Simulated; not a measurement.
Values are calculated unless marked as measured or tabulated.
C, 6 electrons, occupied as [He] 2s2 2p1 3d1 (not the ground configuration). Level of theory: scalar-relativistic Kohn-Sham, PBE, spin-polarised, spherical densities, finite nucleus; open shells are filled with parallel spins first; Fermi nuclear charge, rms radius 2.4702 fm (a radial shooting solver on a logarithmic mesh with Libxc functionals).

Unscreened Slater integrals over Kohn-Sham orbitals (hartree). They are taken over the spin-up orbitals.

integral        value
F0(3d,3d)    0.094747
F2(3d,3d)    0.049902
F4(3d,3d)    0.032667
F0(3d,2p)     0.12333
F2(3d,2p)   0.0094021
G1(3d,2p)   0.0035039
G3(3d,2p)   0.0019443
F0(3d,2s)     0.12340
G2(3d,2s)   0.0020196
F0(3d,1s)     0.12361
G2(3d,1s)  6.4293e-06
F0(2p,2p)     0.61558
F2(2p,2p)     0.28329
F0(2p,2s)     0.61748
G1(2p,2s)     0.38137
F0(2p,1s)     0.87133
G1(2p,1s)    0.090398
F0(2s,2s)     0.62328
F0(2s,1s)     0.87840
G0(2s,1s)    0.065757
F0(1s,1s)      3.4864

Derived for the open shells (J is the average intra-shell exchange parameter used in DFT+U). 2p: J = F2/5 = 0.05666 hartree. 3d: Racah B = F2/49 - 5 F4/441 = 0.0006480 hartree, C = 35 F4/441 = 0.002593 hartree, C/B = 4.00, F4/F2 = 0.655, J = (F2 + F4)/14 = 0.005898 hartree.

Time and hardware: the calculation behind this needed 0.15 s (wall time) on one thread (processor not recorded).
